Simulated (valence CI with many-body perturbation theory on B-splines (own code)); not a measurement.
# Valence orbitals of Rg⁶²⁺

Level of theory: relativistic CI+MBPT: three valence electrons over a frozen Dirac-Fock core [Kr] 4d10, radial functions for each j: 7 s, 7 p, 7 d, 7 f, 4 g, 2 h, with the one-electron correlation potential Σ1, the two-electron term Σ2, the three-electron term Σ3, Breit, model QED; selected CI, second order for the rest, scaled by the run's own slope (own B-spline code, finite nucleus).

The last digits are not significant, and no measured levels were compared; by estimate large intervals hold to a few tenths of a per cent, small ones and those within an open d or f shell to about a per cent. The list stops below the first excitations out of the core. Only levels of the ground parity were solved; by the run's estimate the other parity begins above the list, which can be wrong where configurations are misplaced. The start configuration was taken from a lighter ion of the sequence.

These are the spectroscopic orbitals of the CI (the correlating ones are not listed), shaped by the core and the other valence electrons. h is the expectation value of the core's Dirac-Fock operator, without the valence repulsion; Σ1 is computed up to l = 3 at one energy for each symmetry, that of its lowest orbital but kept below the first core excitation, so for empty shells it is not the orbital's own correlation shift; Breit and QED include the response of the core.

```tsv
Orbital	h (hartree)	Σ1 (cm⁻¹)	Breit (cm⁻¹)	QED (cm⁻¹)	⟨r⟩ (bohr)
5s1/2	-126.42	-23824	32177	22310	0.3937
6s1/2	-81.26	-8345	15746	11228	0.6133
7s1/2	-56.73	-4213	8967	6573	0.8777
5p1/2	-122.3	-24087	48506	4835	0.3942
6p1/2	-79.062	-8762	24834	2531	0.6156
7p1/2	-55.416	-4451	13961	1488	0.8844
5p3/2	-109.66	-15912	20213	4962	0.4425
6p3/2	-72.448	-6766	10858	2708	0.6734
7p3/2	-51.504	-3632	7660	1629	0.9529
5d3/2	-103.56	-17839	18222	-720	0.4393
6d3/2	-69.12	-7595	10055	-365	0.6767
7d3/2	-49.491	-4098	6090	-211	0.9628
5d5/2	-101.27	-16328	12276	175	0.4505
6d5/2	-67.882	-7019	6691	124	0.6900
7d5/2	-48.743	-3796	4141	84.1	0.9784
4f5/2	-155.57	-34299	16649	-3239	0.2241
5f5/2	-94.396	-18295	7716	-1137	0.4338
4f7/2	-153.9	-32362	7123	-2019	0.2281
5f7/2	-93.684	-17346	3607	-654	0.4380
5g7/2	-87.689		663	-530	0.4043
5g9/2	-87.442		-958	-322	0.4065
```

Among the shells of the start configuration 4f3, Σ1 is largest in size for 4f5/2, where it is 0.10 % of h.

Lowest root of each symmetry, sizes in configuration state functions:

```tsv
J	Parity	Roots	Reference	Variational	Second order	Change by selected CI (cm⁻¹)	Change by second order (cm⁻¹)
1/2	odd	3	56	2801	2653	-4916	0
3/2	odd	7	97	5120	4690	-4475	0
5/2	odd	8	114	6450	5949	-5423	0
7/2	odd	8	116	6678	9058	-3623	0
9/2	odd	8	104	6155	969	-2849	0
11/2	odd	6	82	5078	716	-2388	0
13/2	odd	4	51	3853	1242	-3015	0
15/2	odd	3	27	2267	276	-3157	0
17/2	odd	1	8	1209	295	-3328	0
```

Run time: the calculation behind this needed 42 s on one thread of Intel Xeon at 2.3 GHz. The host was shared with other jobs.
